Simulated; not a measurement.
The numbers below are computed, except where a source is named.
Sc4+, configuration [He] 2s2 2p5.75 3s2 3p5 4f0.25 (fractional occupations, a model configuration).

Level of theory: scalar-relativistic Kohn-Sham, r2SCAN, spin-polarised, spherical densities, finite nucleus; open shells are filled with parallel spins first; meta-GGA in the generalised Kohn-Sham scheme; Fermi nuclear charge, rms radius 3.5459 fm (a radial shooting solver on a logarithmic mesh with Libxc functionals).

Energy parts (hartree):
part                       energy
total                  -755.88382
kinetic                 761.80668
electron-nucleus      -1757.71084
Hartree                 277.02915
exchange-correlation    -37.00881

Orbitals (lengths in bohr, moments of r in powers of bohr; r(90%) holds 90 % of the orbital's charge):
| orbital | occ. | eigenvalue (hartree) | <1/r> | r(90%) |
|---|---|---|---|---|
| 1s up | 1 | -165.0616 | 20.77 | 0.130 |
| 1s down | 1 | -165.0057 | 20.77 | 0.130 |
| 2s up | 1 | -20.21266 | 4.341 | 0.529 |
| 2s down | 1 | -20.14899 | 4.335 | 0.529 |
| 2p up | 3 | -17.00922 | 4.230 | 0.501 |
| 2p down | 2.75 | -16.92199 | 4.224 | 0.502 |
| 3s up | 1 | -4.14524 | 1.378 | 1.50 |
| 3s down | 1 | -4.06220 | 1.370 | 1.51 |
| 3p up | 3 | -3.28077 | 1.275 | 1.61 |
| 3p down | 2 | -3.19860 | 1.267 | 1.62 |
| 3d up | 0 | -1.97485 | 1.062 | 1.86 |
| 3d down | 0 | -1.89862 | 1.060 | 1.87 |
| 4s up | 0 | -1.33421 | 0.5357 | 3.61 |
| 4s down | 0 | -1.25035 | 0.5425 | 3.64 |
| 4f up | 0.25 | -0.61098 | 0.2975 | 5.59 |

The highest occupied level is 4f up at -16.626 eV. The configuration is held as typed, so some empty levels lie below it. The spin density at the nucleus is 0.079 e/bohr^3 (1s -1.510, 2s 1.058, 3s 0.532). Spin moment in Bohr magnetons: 1.5. The electron density at the nucleus is 7302 e/bohr^3 (large components only). Summed over all electrons, <r^2> = 14.08 bohr^2, which gives a Langevin (diamagnetic) susceptibility term of -11.2 x 10^-6 cm^3/mol. The density falls to 0.001 e/bohr^3 at r = 2.79 bohr.

Cost: the calculation behind this took 0.15 s on one thread (processor not recorded).
